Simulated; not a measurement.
Species: the lutetium ion Lu4+. Configuration: [Xe] 4f13. All-electron calculation, scalar-relativistic Kohn-Sham, HCTH/407, spin-polarised, spherical densities, point nucleus; open shells are filled with parallel spins first (spin-orbit coupling, left out, can overturn this in heavy ions). Program: a radial shooting solver on a logarithmic mesh with Libxc functionals.

Local quantities along the radius. ELF = 1/(1 + alpha^2) is the electron localisation function; alpha = (tau - tau_W)/tau_unif compares the Pauli kinetic energy density with that of the uniform gas (summed over spins). tau is taken from the large components.

```
   r/bohr * ELF (the largest magnitude, 0.999, reaches the edge; | marks zero)
 0.001071 |                                                      *
 0.001406 |                                                      *
  0.00186 |                                                      *
 0.002442 |                                                      *
  0.00323 |                                                      *
  0.00424 |                                                      *
  0.00561 |                                                      *
 0.007364 |                                                      *
 0.009744 |                                                     *
  0.01279 |                                                  *
  0.01692 |                                        *
  0.02221 |                       *
  0.02939 |                 *
  0.03858 |                          *
  0.05104 |                                      *
    0.067 |                                      *
  0.08864 |                        *
   0.1164 |                   *
    0.154 |                                   *
   0.2021 |                                      *
   0.2674 |                 *
   0.3509 |                    *
   0.4643 |                                      *
   0.6095 |                                 *
   0.8064 |                   *
    1.059 |                        *
    1.401 |                                 *
    1.838 |                         *
    2.432 |     *
    3.193 *
    4.224 *
```

On this mesh the ELF has minima near r = 0.029, 0.10, 0.31, 0.92 bohr, which separate the shells, and maxima near 0.058 (0.74), 0.18 (0.72), 0.46 (0.71), 1.4 (0.62).

Self-consistent cycle (total energy in hartree, residual of the potential): 1: -14534.42603, 2e+01; 2: -14562.01401, 1e+01; 3: -14568.18489, 2e+00; 4: -14568.23239, 2e+00; 5: -14568.75733, 1e-01; 6: -14568.76382, 5e-02; 7: -14568.76402, 3e-02; 8: -14568.76417, 4e-03; 9: -14568.76418, 6e-04; 10: -14568.76418, 4e-05; 11: -14568.76418, 3e-05; 12: -14568.76417, 7e-07; 13: -14568.76417, 4e-08; 14: -14568.76417, 2e-08; 15: -14568.76417, 2e-09.

Cost: the calculation behind this took 0.41 s of wall time on one thread of Arm Neoverse N1. The host was shared, so the time is rough.
